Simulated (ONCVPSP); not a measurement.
# How hard is this Cf (Z = 98) ONCV potential?

```json
{
  "Element": "californium (Cf)",
  "Generator": "ONCVPSP 4.0.1",
  "Type": "optimised norm-conserving Vanderbilt (ONCV)",
  "Functional": "PBE",
  "Relativity": "scalar-relativistic",
  "Frozen core": "[Xe] 4f14 5d10",
  "Valence charge": "20",
  "Reference configuration": "5f9 6s2 6p6 6d1 7s2",
  "Partial waves": "6s+7s: rc 2.40 bohr, ncon 4, nbas 8, qcut 6.1 1/bohr, 3 projectors, debl 2.2 Ha; 6p: rc 2.35 bohr, ncon 3, nbas 6, qcut 5.7 1/bohr, 1 projector; 6d: rc 2.55 bohr, ncon 4, nbas 9, qcut 4 1/bohr, 2 projectors, debl 2.7 Ha; 5f: rc 1.30 bohr, ncon 3, nbas 8, qcut 14.9 1/bohr, 2 projectors, debl 1.9 Ha",
  "Local potential": "polynomial inside 1.25 bohr (lpopt 5, dvloc0 0 Ha)",
  "Core correction": "Teter function, fcfact 5.25, rcfact 1.4"
}
```

Q: For each optimised wave give the share of its norm inside rc, the residual kinetic energy above qcut (Ha) and the cutoffs (Ha) for errors of 10, 1, 0.1 and 0.01 mHa per electron.

A:

| wave | norm inside rc | residual KE | 10 mHa | 1 mHa | 0.1 mHa | 0.01 mHa |
| --- | --- | --- | --- | --- | --- | --- |
| 6s | 0.987 | 3.9e-08 | 7.1 | 10.6 | 13.1 | 15.1 |
| 7s | 0.130 | 1.7e-07 | 5.0 | 10.3 | 13.3 | 15.5 |
| s projector 3 | 0.141 | 3.4e-06 | 10.0 | 13.4 | 15.8 | 17.7 |
| 6p | 0.899 | 1.4e-06 | 4.6 | 7.3 | 11.8 | 14.0 |
| 6d | 0.402 | 3.0e-05 | 4.3 | 6.0 | 7.3 | 10.5 |
| d projector 2 | 0.140 | 5.7e-04 | 6.0 | 7.6 | 12.1 | 21.7 |
| 5f | 0.697 | 9.4e-09 | 60.0 | 72.4 | 83.2 | 92.1 |
| f projector 2 | 0.117 | 7.3e-09 | 55.8 | 69.8 | 81.5 | 91.4 |

The occupied waves need 72 Ha and 83 Ha for 1 and 0.1 mHa. Note: ghosts flagged at negative energy: s at -10.9 eV; GHOST(+) flagged for d at 148.8 eV. A true bound ghost makes a file unfit for plane-wave use. 4 of 4 tests not solved or not reliable.

Run time: the ONCVPSP run behind this needed 5.9 s of wall time on one thread (processor not recorded).
